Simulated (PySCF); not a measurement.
Compound: C₂H₈SSi.
Bonds: C1–Si2, Si2–S3, S3–C4. Hydrogens: H5, H6, H7 on C1; H8, H9 on Si2; H10, H11, H12 on C4.

Computed by this run: PBE0-D3(BJ)/def2-SVP geometry optimisation, gas phase in PySCF; density fitting, grid level 1; the optimiser is geomeTRIC in internal coordinates, started from a GFN2-xTB structure with every atom displaced at random (about 0.01 Å).

Step 0: E = -20901.2162 eV
```
atom  x, y, z in Å  |  force x, y, z in eV/Å
C1     -2.2507    0.1474   -0.1535   -0.384   0.791  -0.681
Si2    -0.5453   -0.5631   -0.3184    0.338   0.654   0.344
S3      0.7734    0.8069    0.6599    0.562   0.142   0.131
C4      2.4045   -0.0555    0.4071   -2.291  -0.560   0.389
H5     -3.0045   -0.4799   -0.6429   -0.100  -0.203  -0.025
H6     -2.3337    1.1547   -0.6303    0.227  -0.474   0.133
H7     -2.5444    0.2908    0.8840   -0.026  -0.117   0.480
H8     -0.0834   -0.6699   -1.7124   -0.042  -0.223  -0.483
H9     -0.4101   -1.8501    0.3696   -0.061  -0.645   0.094
H10     2.3310   -1.0365    0.8937    0.260  -0.064  -0.037
H11     3.1344    0.5461    0.8807    1.100   0.809   0.568
H12     2.5684   -0.1572   -0.6464    0.417  -0.110  -0.914
```

**Question.** Estimate the geometry and energy of step 1. (The exact step hangs on the optimiser's Hessian estimate; all steps are aligned on step 0, rigid shifts and turns removed.)

**Answer.** E = -20901.3332 eV, largest force 0.425 eV/Å
```
atom  x, y, z in Å  |  force x, y, z in eV/Å
C1     -2.2569    0.1762   -0.1761    0.041   0.089   0.188
Si2    -0.5294   -0.5415   -0.2333   -0.201  -0.133  -0.165
S3      0.7980    0.7687    0.8226   -0.047  -0.022  -0.098
C4      2.3726   -0.0415    0.4023    0.311   0.287   0.037
H5     -2.9807   -0.5297   -0.6002   -0.068  -0.163  -0.047
H6     -2.3142    1.1000   -0.7670    0.032   0.111   0.034
H7     -2.5602    0.3938    0.8611   -0.005   0.023  -0.069
H8     -0.1098   -0.6975   -1.6641    0.120   0.064   0.026
H9     -0.5121   -1.9226    0.3497    0.047   0.042   0.076
H10     2.4040   -1.0687    0.7788    0.012  -0.167   0.062
H11     3.1730    0.5386    0.9031   -0.215  -0.170  -0.181
H12     2.5553   -0.0421   -0.6860   -0.027   0.039   0.138
```

The energy changes by -0.1171 eV. The first-order estimate −F·Δx gives -0.3060 eV and the mean of the old and new forces, exact on a quadratic surface, -0.1173 eV. The step makes an angle of 76° with the force vector and moves no atom by more than 0.169 Å.

What follows is the cost of the whole optimisation. Time: 53 s of wall time; peak memory 0.42 GiB. Hardware: an Arm Neoverse N1 with one thread, no GPU (shared host).
